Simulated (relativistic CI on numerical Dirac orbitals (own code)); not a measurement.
Calculated levels, Sg55+

Calculated at this level of theory: Dirac-Coulomb-Breit CI, separate exchange-only KLI orbitals for each configuration, QED by a radiative potential, unscaled Slater integrals (own radial code, finite nucleus).

Configurations in the expansion (outside the closed core [Ar] 3d10 4p6 4d10): 4s2.4f5, 4s2.4f4.5s, 4s2.4f4.5p, 4s2.4f3.5s2, 4s.4f6, 4s2.4f3.5s.5p, 4s2.4f3.5p2, 4s2.4f4.6s. Levels of other configurations are missing.

The lowest level is 4s2.4f5 4G°_5/2, with 34 % of that term; Hund's rules for 4s2.4f5 give 6H° with J = 5/2, of which the calculation keeps J, while another term leads.

| No. | Configuration | Term | J | E (cm⁻¹) | % | Next component (%) | Lifetime (s) | jj configuration (%) |
| --- | --- | --- | --- | --- | --- | --- | --- | --- |
| 1 | 4s2.4f5 | 4G° | 5/2 | 0 | 34 | 22 2F° |  | 4f5/2^5 (97) |
| 2 | 4s2.4f5 | 4G° | 7/2 | 212912 | 39 | 38 6H° | 2.76e-06 | 4f5/2^4 4f7/2 (97) |
| 3 | 4s2.4f5 | 6H° | 5/2 | 227284 | 31 | 15 4D° | 3.20e-06 | 4f5/2^4 4f7/2 (96) |
| 4 | 4s2.4f5 | 4F° | 3/2 | 235549 | 39 | 29 6F° | 5.27e-06 | 4f5/2^4 4f7/2 (98) |
| 5 | 4s2.4f5 | 4D° | 1/2 | 255484 | 36 | 33 6F° | 2.58e-03 | 4f5/2^4 4f7/2 (95) |
| 6 | 4s2.4f5 | 2L° | 15/2 | 259210 | 30 | 23 2K° |  | 4f5/2^4 4f7/2 (98) |
| 7 | 4s2.4f5 | 2H° | 9/2 | 271083 | 23 | 19 6H° | 2.41e-04 | 4f5/2^4 4f7/2 (93) |
| 8 | 4s2.4f5 | 2I° | 11/2 | 284463 | 20 | 20 4I° | 2.72e-02 | 4f5/2^4 4f7/2 (95) |
| 9 | 4s2.4f5 | 2K° | 13/2 | 290843 | 23 | 21 4L° | 3.65e-03 | 4f5/2^4 4f7/2 (94) |
| 10 | 4s2.4f5 | 2G° | 7/2 | 310065 | 20 | 15 6F° | 4.23e-05 | 4f5/2^4 4f7/2 (88) |
| 11 | 4s2.4f5 | 2H° | 9/2 | 336454 | 17 | 17 2G° | 1.69e-04 | 4f5/2^4 4f7/2 (89) |
| 12 | 4s2.4f5 | 2D° | 5/2 | 356302 | 19 | 17 2F° | 2.13e-05 | 4f5/2^4 4f7/2 (91) |
| 13 | 4s2.4f5 | 2H° | 11/2 | 368217 | 24 | 21 4G° | 2.97e-04 | 4f5/2^4 4f7/2 (88) |
| 14 | 4s2.4f5 | 4P° | 3/2 | 379853 | 26 | 21 2P° | 1.20e-04 | 4f5/2^4 4f7/2 (96) |
| 15 | 4s2.4f5 | 6H° | 9/2 | 460384 | 38 | 19 4G° | 1.48e-06 | 4f5/2^3 4f7/2^2 (93) |
| 16 | 4s2.4f5 | 6F° | 5/2 | 472366 | 34 | 25 2F° | 1.36e-06 | 4f5/2^3 4f7/2^2 (96) |
| 17 | 4s2.4f5 | 4M° | 15/2 | 478501 | 36 | 32 4I° | 3.11e-06 | 4f5/2^3 4f7/2^2 (98) |
| 18 | 4s2.4f5 | 4D° | 7/2 | 483472 | 26 | 18 2F° | 1.00e-05 | 4f5/2^4 4f7/2 (78) |
| 19 | 4s2.4f5 | 4F° | 3/2 | 485170 | 45 | 32 6F° | 2.08e-06 | 4f5/2^3 4f7/2^2 (97) |
| 20 | 4s2.4f5 | 6H° | 11/2 | 485646 | 40 | 24 4K° | 2.92e-06 | 4f5/2^3 4f7/2^2 (91) |
| 21 | 4s2.4f5 | 6F° | 7/2 | 485698 | 22 | 18 2G° | 2.07e-06 | 4f5/2^3 4f7/2^2 (82) |
| 22 | 4s2.4f5 | 2P° | 1/2 | 489675 | 49 | 45 6F° | 2.01e-06 | 4f5/2^3 4f7/2^2 (95) |
| 23 | 4s2.4f5 | 4L° | 13/2 | 493120 | 31 | 28 6H° | 3.44e-06 | 4f5/2^3 4f7/2^2 (93) |
| 24 | 4s2.4f5 | 4M° | 17/2 | 495512 | 52 | 20 2L° | 4.31e-06 | 4f5/2^3 4f7/2^2 (99) |
| 25 | 4s2.4f5 | 4F° | 5/2 | 514275 | 18 | 17 4P° | 2.22e-06 | 4f5/2^3 4f7/2^2 (89) |
| 26 | 4s2.4f5 | 4G° | 7/2 | 518952 | 37 | 16 4H° | 3.98e-06 | 4f5/2^3 4f7/2^2 (93) |
| 27 | 4s2.4f5 | 6F° | 9/2 | 524176 | 26 | 25 4I° | 3.82e-06 | 4f5/2^3 4f7/2^2 (89) |
| 28 | 4s2.4f5 | 2N° | 21/2 | 528653 | 46 | 35 2O° |  | 4f5/2^3 4f7/2^2 (99) |
| 29 | 4s2.4f5 | 4L° | 15/2 | 528784 | 47 | 22 4K° | 6.61e-06 | 4f5/2^3 4f7/2^2 (97) |
| 30 | 4s2.4f5 | 2N° | 19/2 | 529277 | 38 | 27 4M° | 1.96e-03 | 4f5/2^3 4f7/2^2 (97) |
| 31 | 4s2.4f5 | 4H° | 9/2 | 534816 | 34 | 20 4G° | 5.21e-06 | 4f5/2^3 4f7/2^2 (93) |
| 32 | 4s2.4f5 | 4P° | 3/2 | 535982 | 38 | 21 6P° | 4.46e-06 | 4f5/2^3 4f7/2^2 (96) |
| 33 | 4s2.4f5 | 2M° | 17/2 | 537272 | 52 | 28 2L° | 2.23e-03 | 4f5/2^3 4f7/2^2 (99) |
| 34 | 4s2.4f5 | 2H° | 11/2 | 540807 | 25 | 23 4I° | 8.74e-06 | 4f5/2^3 4f7/2^2 (95) |
| 35 | 4s2.4f5 | 4K° | 13/2 | 541226 | 33 | 25 2K° | 5.98e-06 | 4f5/2^3 4f7/2^2 (97) |
| 36 | 4s2.4f5 | 2K° | 13/2 | 547881 | 33 | 21 4K° | 8.59e-06 | 4f5/2^3 4f7/2^2 (97) |
| 37 | 4s2.4f5 | 4I° | 9/2 | 559692 | 23 | 21 4F° | 3.40e-06 | 4f5/2^3 4f7/2^2 (96) |
| 38 | 4s2.4f5 | 6F° | 11/2 | 560562 | 26 | 22 4G° | 3.70e-06 | 4f5/2^3 4f7/2^2 (83) |
| 39 | 4s2.4f5 | 4G° | 5/2 | 564938 | 37 | 26 4F° | 6.61e-06 | 4f5/2^3 4f7/2^2 (94) |
| 40 | 4s2.4f5 | 2K° | 15/2 | 575151 | 40 | 23 2L° | 1.39e-05 | 4f5/2^3 4f7/2^2 (97) |
| 41 | 4s2.4f5 | 2F° | 7/2 | 580839 | 24 | 23 4F° | 4.94e-06 | 4f5/2^3 4f7/2^2 (91) |
| 42 | 4s2.4f5 | 4G° | 5/2 | 587761 | 41 | 21 6P° | 2.39e-06 | 4f5/2^3 4f7/2^2 (95) |
| 43 | 4s2.4f5 | 2H° | 11/2 | 589799 | 36 | 22 2I° | 5.32e-06 | 4f5/2^3 4f7/2^2 (95) |
| 44 | 4s2.4f5 | 4H° | 7/2 | 598522 | 34 | 29 2G° | 8.93e-06 | 4f5/2^3 4f7/2^2 (95) |
| 45 | 4s2.4f5 | 2D° | 3/2 | 598781 | 29 | 18 4F° | 4.78e-06 | 4f5/2^3 4f7/2^2 (97) |

Energies count from the lowest computed level; ° marks odd parity; lifetimes are radiative, by E1, M1, E2, M2 decay to levels of this space only; some are left blank where a channel outside the calculation adds to the decay or the decay crosses a small, uncertain gap. Filled j subshells are mostly left out of the jj labels.

The mean weight of the leading LS term, summed over parents, in these 45 levels is 33 %, and that of the leading jj configuration (from the same eigenvectors) 94 %, so jj coupling describes them better and the LS labels are nominal.

At this charge energies of transitions that change n are usually good to better than 1 %, and those within a shell (Δn = 0) to a few per cent.

LS names give the leading component of a level, which can be under half, so a name can repeat, a term be missing and a line seem to break the LS rules.

The run behind this took 1.4 s of wall time on one thread (processor not recorded).
